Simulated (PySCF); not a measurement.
Structure with atom numbers: `[CH3:1][C:2]1=[C:3]([F:4])[C:5]/1=[CH:6]\[C:7]([F:8])([F:9])[F:10]` (H(Xn): hydrogen on atom n).

[PySCF 2.14.0 with density-fitted response routines: geometry from GFN2-xTB; shieldings: GIAO PBE0/pcSseg-1; no solvent model; fast rotation and ring inversion assumed for equivalent nuclei; a single conformation; non-relativistic]

Shifts are taken against calculated references (same method and geometry level): 13C (σ = 186.93 ppm), 1H (σ = 31.72 ppm) against TMS; 19F (σ = 170.95 ppm) vs CFCl3.

```csv
atoms,nucleus,count,Hirshfeld charge,δ (ppm)
C3,13C,1,0.11,161.6
F8/F9/F10,19F,3,-0.11,-76.1
C2,13C,1,0.03,?
F4,19F,1,-0.03,?
C7,13C,1,0.25,135.2
C5,13C,1,-0.01,130.4
C1,13C,1,-0.09,?
H(C1),1H,3,0.07,2.24
H(C6),1H,1,0.05,4.33
C6,13C,1,-0.16,73.2
```

Estimate the values marked ?.

## Answers


- C2: 116.4 ppm, fully substituted alkene carbon; the olefinic region
- C1: 9.4 ppm, allylic methyl carbon; saturated and bonded to C and H only
- F4: -125.2 ppm, vinylic fluorine

Shifts are as computed. Against solution values, carbons near 30 ppm lie about +3 ppm off and those near 130 ppm about +5 ppm. Of 1211 compounds with measured shifts, 218 miss one by over three times the rms of a fit or turn the order of signals round; such compounds aren't used in these exercises. Unscaled 19F shifts against computed CFCl3 carry errors that often reach 10 to 50 ppm.

The PBE0/pcSseg-1 NMR shielding run behind this (14 atoms in its input) needed 33 s of wall time on one thread of Arm Neoverse V1, with a peak memory of 0.76 GiB. The host was shared, so the time is rough.
